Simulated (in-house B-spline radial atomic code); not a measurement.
## HSE06 excitations of Ac IV (Ac3+)

Method: HSE06. Computed with an all-electron radial atomic-structure program (B-spline basis): linear response of the closed shell [Xe] 4f14 5d10 6s2 6p6 with the functional's adiabatic kernel; scalar-relativistic (spin-free one-electron X2C), finite nucleus, no spin-orbit coupling, no double excitations, S, P, D and F terms only; shells from n = 4 respond. Only terms of natural parity with L up to 3 were computed.

Spin-orbit coupling is strong here, so these LS terms don't match observed levels.

Command:
```bash
python run_td.py task.json out
```
Settings (radii: box in bohr, nucleus in fm):
```
Z                        89
electrons                86
configuration            [Xe] 4f14 5d10 6s2 6p6
hamiltonian              x2c
method                   hse06
box_radius               23.08
rms_radius               5.66974
intervals                71
```

Cost of the run: 7.7 s on 1 thread of Intel(R) Xeon(R) Platinum 8488C (Sapphire Rapids) (shared host).

The lowest states, in the order of their Tamm-Dancoff energies; the method's threshold (minus the highest occupied level) is 42.50 eV. Labels give the largest channel, * marks a mixed state, and oscillator strengths are full-response dipole values. Semilocal kernels can invert the small singlet-triplet splittings of Rydberg terms. Energies in eV:

```
     state  full response  Tamm-Dancoff  oscillator strength
6p → 6d 3P         19.304        19.366                    -
6p → 5f 3D              ?             ?                    -
6p → 6d 3F         19.667        19.752                    -
6p → 6d 1F         20.906        20.923                    -
6p → 7s 3P         21.310        21.317                    -
6p → 7s 1P         21.618        21.640                0.338
6p → 5f 1D         22.866        23.075                    -
6p → 6d 1P         24.208        24.801                 5.87
6p → 7p 3S         26.090        26.105                    -
6p → 7p 3D              ?             ?                    -
6p → 7p 1D         26.781        26.795                    -
6p → 7p 1S         27.867        27.978                    -
```

**Question.** Where does 6p → 7p 3D lie?

**Answer.** At 26.548 eV in full response, 26.556 eV in Tamm-Dancoff.

**Question.** Where does 6p → 5f 3D lie?

**Answer.** At 19.647 eV in full response, 19.705 eV in Tamm-Dancoff.

**Question.** How large is the singlet-triplet splitting of 6p → 6d (F terms) in Tamm-Dancoff?

**Answer.** 1.17 eV, from the unrounded values.

**Question.** What polarisabilities and dispersion coefficient does the method give?

**Answer.** Dipole 9.942 bohr³, quadrupole 41.68 bohr⁵, C6 78.93 hartree·bohr⁶ for two such species.
